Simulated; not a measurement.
Program: an electronic-structure code. Geometries: PBE0-D4/def2-TZVP. ΔE: electronic, gas phase. CBS: MP2 limit from def2 TZ/QZ plus the TZ coupled-cluster correction, frozen cores. DFT in def2-TZVPP. B3LYP here is the variant with VWN-RPA as its local correlation; programs differ in this. One conformer a species, not always the lowest.

`O[SiH]1CN=C1F` → `OC(F)=C=N[SiH3]`  (isomerisation)

| level | ΔE (kJ/mol) | difference from CCSD(T)/CBS |
| --- | --- | --- |
| r2SCAN-D4 | 195.6 | -17.6 |
| PBE0-D4 | 202.2 | -11.0 |
| B3LYP-D4 | 180.1 | -33.1 |
| PBE | 185.8 | -27.4 |
| HF/def2-TZVPP | 185.5 | -27.7 |
| MP2/def2-TZVPP | 219.0 | 5.8 |
| CCSD/def2-TZVPP | 205.8 | -7.4 |
| MP2/def2-QZVPP | 223.3 | 10.1 |
| SCS-MP2/def2-QZVPP | 212.8 | -0.4 |
| HF/CBS(def2) | 187.0 | -26.2 |
| CCSD(T)/CBS | 213.2 | 0 |

Largest T1 diagnostic among the species: 0.014.

The D4 term adds +4.2 kJ/mol with B3LYP and +2.0 kJ/mol with PBE0; it sums over pairs of atoms, weighted by their polarisabilities, and B3LYP, whose exchange is more repulsive, gets the larger term. From PBE to PBE0 (25 % exact exchange), in def2-TZVPP and without D4, ΔE moves by +14.5 kJ/mol. In def2-TZVPP, CCSD(T) changes the Hartree–Fock value by +21.0 kJ/mol (the triples alone add +0.6 kJ/mol) and MP2 changes it by +33.5 kJ/mol.

CCSD(T)/CBS has its own doubt, a few kJ/mol and more with outer-core shells, so smaller differences from it don't rank the levels.

Wall times of runs on species here (10 atoms): PBE0-D4/def2-TZVPP single point (2 runs), 2.4 to 2.5 s each; r2SCAN-D4/def2-TZVPP single point (2 runs), 3.9 s each; PBE0-D4/def2-TZVP relaxation (2 runs), 26 to 35 s each; CCSD(T)/def2-TZVPP single point (2 runs), 2.7 to 3 min each. They ran on 4 threads of Arm Neoverse V2. The hosts were shared, and the program was a development build.
